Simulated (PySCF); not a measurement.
# [Bi(NCO)2]+: one run

[Bi(NCO)2]+ (singlet). PySCF 2.14.0, RKS PBE0, Bi def2-SVP with ECP60, N def2-SVP, C def2-SVP, O def2-SVP; non-relativistic Hamiltonian with scalar-relativistic core potentials where named; density fitting; no spin-orbit coupling. Purpose: singlet excitations, Tamm-Dancoff PBE0.

```python
mol = gto.M(atom='''
Bi     0.19600    -1.44484     0.00000
N      0.00523    -0.03853     1.51770
C     -0.05339     0.39354     2.66775
O     -0.11552     0.85159     3.73810
N      0.00523    -0.03853    -1.51770
C     -0.05339     0.39354    -2.66775
O     -0.11552     0.85159    -3.73810''',
    basis={'Bi': 'def2-SVP', 'N': 'def2-SVP', 'C': 'def2-SVP', 'O': 'def2-SVP'},
    ecp={'Bi': 'def2-SVP'},
    charge=1, spin=0)
mf = dft.RKS(mol, xc='PBE0')
mf.grids.atom_grid = (50, 194)
mf = mf.density_fit()  # fitting sets: Bi def2-universal-JKFIT, N def2-universal-JKFIT, C def2-universal-JKFIT, O def2-universal-JKFIT
mf.conv_tol = 1e-08; mf.max_cycle = 55
mf.kernel(dm0)  # dm0: converged density of the relaxed state
td = mf.TDA(); td.nstates = 8; td.kernel()
```

Run from Python with OMP_NUM_THREADS=2; the lines above give its settings. Where DIIS fails, smearing, a level shift and second-order steps follow.
It took 38 s on 2 threads of Arm Neoverse V1, on a shared host, from an already converged density.

**Question.** Where do the frontier levels lie, over both spins?

**Answer.** HOMO -13.43 eV, LUMO -9.67 eV. 

**Question.** What are the Mulliken charges and spins?

**Answer.** 
| atom | charge (e) | spin (e) |
| --- | --- | --- |
| Bi1 | 1.410 | 0.000 |
| N2 | -0.444 | 0.000 |
| C3 | 0.282 | 0.000 |
| O4 | -0.043 | 0.000 |
| N5 | -0.444 | 0.000 |
| C6 | 0.282 | 0.000 |
| O7 | -0.043 | 0.000 |

**Question.** Which singlet excitations follow (Tamm-Dancoff, 8 states)?

**Answer.** 
```tsv
state	eV	oscillator strength
1	2.50	0.0017
2	2.66	0.0000
3	3.48	0.2384
4	4.28	0.0771
5	5.22	0.0005
6	5.89	0.3427
7	5.92	0.0000
8	6.02	0.1546
```
Functionals without range separation put charge-transfer states too low; the basis has no diffuse functions.

The geometry was relaxed with TPSS (Bi def2-SVP with ECP60, N def2-SVP, C def2-SVP, O def2-SVP).
